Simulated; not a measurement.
The numbers below are computed, except where a source is named.
Charge is removed step by step from the 6p down level of Bh+, starting from [Hg] 5f14 6p(up 3, down 3) 6d4 7s2. Level of theory: scalar-relativistic Kohn-Sham, r2SCAN, spin-polarised, spherical densities, finite nucleus; open shells are filled with parallel spins first (spin-orbit coupling, left out, can overturn this in heavy ions); meta-GGA in the generalised Kohn-Sham scheme; Fermi nuclear charge, rms radius 5.97 fm (estimated from 0.836 A^(1/3) + 0.57 fm) (a radial shooting solver on a logarithmic mesh with Libxc functionals).

removed (e),E - E(0) (eV),eigenvalue (eV),E minus straight line (eV)
0,0.000,-52.883,0.000
0.125,6.688,-54.295,-0.637
0.25,13.553,-55.727,-1.096
0.375,20.599,-57.176,-1.375
0.5,27.826,-58.642,-1.472
0.625,35.237,-60.124,-1.385
0.75,42.835,-61.622,-1.112
0.875,50.620,-63.134,-0.651
1,58.596,-64.662,0.000

Removing the whole electron costs 58.596 eV by Delta-SCF, against 52.883 eV from minus the eigenvalue at the starting occupation. Slater's transition state (half an electron removed) gives 58.642 eV. Integrating minus the eigenvalue over the occupation (Janak's theorem) gives 58.685 eV. In this scalar-relativistic scheme the density is built from large components alone, so the theorem holds only approximately. The mean slope of the eigenvalue, de/dn, is 11.8 eV per electron.

Run times: 9 timed runs behind this took 0.4 to 0.66 s of wall time each (median 0.55 s), on one thread (processor not recorded).
